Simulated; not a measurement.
Cost and result for the atomization energy of `[ZnH][C]1=C[SiH2]1` (8 atoms, 8 bonds).

The species carries charge 0 and has multiplicity 1. For Zn the d shell is correlated and the shells below it are frozen. Scalar relativity is left out up to krypton. The structure was optimised at the PBE0-D4/def2-TZVP level. Program: an electronic-structure code. All runs use 4 threads of an Arm Neoverse V1 on a shared host. Times are those of one run each, without the atoms' runs, and a repeat can differ threefold. Electronic energies, without spin–orbit coupling; frozen cores. CCSD(T)/CBS adds CCSD(T) − MP2 in def2-TZVPP to the MP2 limit, and its time is that of the two runs behind it. T1 = 0.015. With those shells the extrapolation isn't a true limit. B3LYP takes the VWN-RPA correlation (the form of Gaussian; ORCA's B3LYP/G).

CCSD(T)/CBS is a level of theory with its own doubt, some kJ/mol a heavy atom from the limit and from the frozen cores, so smaller differences don't rank the functionals.

```json
{"level": "PBE-D4/def2-TZVPP (with forces)", "functions": "224", "wall time": "2.3 s", "atomization (kcal/mol)": "624.2", "difference from CCSD(T)/CBS": "14.0", "per bond": "1.8"}
{"level": "PBE0-D4/def2-TZVPP", "functions": "224", "wall time": "2.9 s", "atomization (kcal/mol)": "615.6", "difference from CCSD(T)/CBS": "5.4", "per bond": "0.7"}
{"level": "B3LYP-D4/def2-TZVPP (with forces)", "functions": "224", "wall time": "4.3 s", "atomization (kcal/mol)": "607.3", "difference from CCSD(T)/CBS": "-2.9", "per bond": "-0.4"}
{"level": "r2SCAN-D4/def2-TZVPP (with forces)", "functions": "224", "wall time": "4.4 s", "atomization (kcal/mol)": "619.1", "difference from CCSD(T)/CBS": "8.9", "per bond": "1.1"}
{"level": "B2PLYP/def2-TZVPP", "functions": "224", "wall time": "4.9 s", "atomization (kcal/mol)": "603.5", "difference from CCSD(T)/CBS": "-6.7", "per bond": "-0.8"}
{"level": "ωB97X-V/def2-TZVPP", "functions": "224", "wall time": "7.5 s", "atomization (kcal/mol)": "617.2", "difference from CCSD(T)/CBS": "7.0", "per bond": "0.9"}
{"level": "ωB97M-V/def2-TZVPP (with forces)", "functions": "224", "wall time": "11 s", "atomization (kcal/mol)": "614.6", "difference from CCSD(T)/CBS": "4.4", "per bond": "0.6"}
{"level": "MP2/def2-QZVPP", "functions": "404", "wall time": "17 s", "atomization (kcal/mol)": "617.7", "difference from CCSD(T)/CBS": "7.5", "per bond": "0.9"}
{"level": "CCSD(T)/def2-TZVPP", "functions": "224", "wall time": "78 s", "atomization (kcal/mol)": "594.8", "difference from CCSD(T)/CBS": "-15.4", "per bond": "-1.9"}
{"level": "CCSD(T)/CBS(def2)", "functions": "–", "wall time": "95 s", "atomization (kcal/mol)": "610.2", "difference from CCSD(T)/CBS": "0.0", "per bond": "0.0"}
```

In def2-TZVPP, CCSD(T) changes the Hartree–Fock value by +155.2 kcal/mol (the triples alone add +11.7 kcal/mol) and MP2 changes it by +168.8 kcal/mol; breaking electron pairs costs correlation energy, which Hartree–Fock lacks. The D4 term adds +6.8 kcal/mol with B3LYP and +3.5 kcal/mol with PBE0; it sums over pairs of atoms, weighted by their polarisabilities, and B3LYP, whose exchange is more repulsive, gets the larger term. From PBE to PBE0 (25 % exact exchange), in def2-TZVPP and without D4, the atomization energy moves by −8.0 kcal/mol: exact exchange takes away binding that semilocal exchange gives to molecules.
